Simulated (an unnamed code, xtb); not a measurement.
**Ligand exchange: CH2BrCl + SnH4 → CH3Cl + SnH3Br**

Species: CH2BrCl (bromochloromethane) `ClCBr`, singlet; SnH4 `[SnH4]`, singlet; CH3Cl (chloromethane) `CCl`, singlet; SnH3Br `[Br][SnH3]`, singlet. The partners trade Br for H: C–Br and Sn–H bonds give way to C–H and Sn–Br.

Shapes, held fixed at every level: PBE0-D4/def2-TZVP. Programs: unnamed code, xtb 6.7.1. The zero-point and thermal change to 298 K, harmonic and unscaled (PBE0-D4/def2-TZVP), is +10.6 kJ/mol.

```tsv
level	kind	ΔH(298 K) (kJ/mol)	less CCSD(T)/def2-TZVPP	core time (sum over the molecules)
GFN2-xTB	semi-empirical	-157.5	-3.7	–
B3LYP-D4/def2-TZVPP	global hybrid	-159.7	-5.9	16 s
wB97M-V/def2-TZVPP	range-separated hybrid	-160.0	-6.2	49 s
wB97X-V/def2-TZVPP	range-separated hybrid	-160.2	-6.4	36 s
MP2/def2-SVP	perturbation theory	-166.3	-12.5	–
MP2/def2-TZVPP	perturbation theory	-157.3	-3.5	–
CCSD(T)/def2-SVP	coupled cluster or CI	-161.6	-7.8	7.5 s
CCSD(T)/def2-TZVPP	coupled cluster or CI	-153.8	0.0	59 s
```

The highest level, CCSD(T)/def2-TZVPP, gives ΔH(298 K) = -153.8 kJ/mol; the levels span -166.3 to -153.8. The column of differences is taken from that level and isn't an error. No measured value is set beside it here. For atoms past krypton def2 sets carry core potentials with scalar relativity. Relativity is left out for Br unless named. Correlated rows may include outer-core shells of Br, Sn, which these sets cover unevenly. Core time is wall time times threads, on shared x86 and Arm servers, and rough.

Run times, on various AMD EPYC, Arm Neoverse and Intel Xeon processors (where recorded), for example: PBE0-D4/def2-TZVP vibrational analysis in the unnamed code (4 runs, 5 atoms), 15 to 31 s each on 2 to 4 threads. Some hosts were shared with other jobs. The unnamed code was a development build.
